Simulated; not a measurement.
Polarisability of the mendelevium ion Md+, [Rn] 5f13 7s1, at imaginary frequency. All-electron calculation, scalar-relativistic Kohn-Sham, exchange-only LDA, spin-polarised, spherical densities, finite nucleus; open shells are filled with parallel spins first (spin-orbit coupling, left out, can overturn this in heavy ions); Fermi nuclear charge, rms radius 5.89 fm (estimated from 0.836 A^(1/3) + 0.57 fm). Program: a radial shooting solver on a logarithmic mesh with Libxc functionals. Response by self-consistent Sternheimer equations with the Hartree and adiabatic exchange-only LDA kernel, the relativistic mass of each level held fixed and spin-orbit coupling left out.

w (hartree)  alpha1(iw) (bohr^3)
0.00266                    47.32
0.0143                     47.06
0.0360                     45.64
0.0697                     41.68
0.118                      34.56
0.186                      25.90
0.280                      18.24
0.413                      12.71
0.605                      9.003
0.892                      6.393
1.35                       4.349
2.12                       2.680
3.59                       1.399
6.94                      0.5455
17.5                      0.1221

Static values: alpha1 = 47.33 bohr^3 (7.014 angstrom^3; uncoupled 76.38). C6 = 401.6, triple-dipole C9 = 12460 atomic units. One-pole (London) frequency 4 C6 / (3 alpha1^2) = 0.239 hartree, against 0.352 for minus the highest occupied eigenvalue.

Timing: the calculation behind this took 3.6 s (wall time) on one thread (processor not recorded).
